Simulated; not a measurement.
Results of a calculation; reference values are marked as such.
Correlation energies from several functionals, in hartree. Species: Bi4+ [Xe] 4f14 5d10 6s1; Fr+ [Rn]; Cd [Kr] 4d10 5s2; Cs51+ [He] 2s2. Level of theory: non-relativistic Kohn-Sham, exchange-only PBE, spin-polarised, spherical densities, point nucleus (a radial shooting solver on a logarithmic mesh with Libxc functionals). Every spin shell is full or empty, so the densities are truly spherical. Functionals are evaluated on that one density, not self-consistently.

functional,Bi4+,Fr+,Cd,Cs51+
PW92,-8.4674,-9.0584,-4.5483,-0.53377
VWN5,-8.5020,-9.0942,-4.5681,-0.53533
Wigner,-4.2916,-4.6561,-2.5589,-0.22295
Chachiyo,-8.3784,-8.9620,-4.4872,-0.53098
PBE,-4.9792,-5.3586,-2.5314,-0.11265
LYP,-4.3754,-4.6941,-2.4232,-0.14320
P86,-5.5871,-6.0217,-2.8724,-0.38703
AM05,-7.9898,-8.5466,-4.2325,-0.46848
OP (B88),-4.3034,-4.6071,-2.3482,-0.17278
TPSS,-4.9756,-5.3563,-2.5342,-0.11505
revTPSS,-5.0128,-5.4008,-2.5669,-0.11800
SCAN,-4.9919,-5.3805,-2.5376,-0.12268
B95,-6.2116,-6.6665,-3.0749,-0.23275
Tao-Mo,-4.8714,-5.2403,-2.4444,-0.091354

Cost: 4 timed runs behind this took 0.16 to 0.67 s of wall time each, on one thread (processor not recorded).
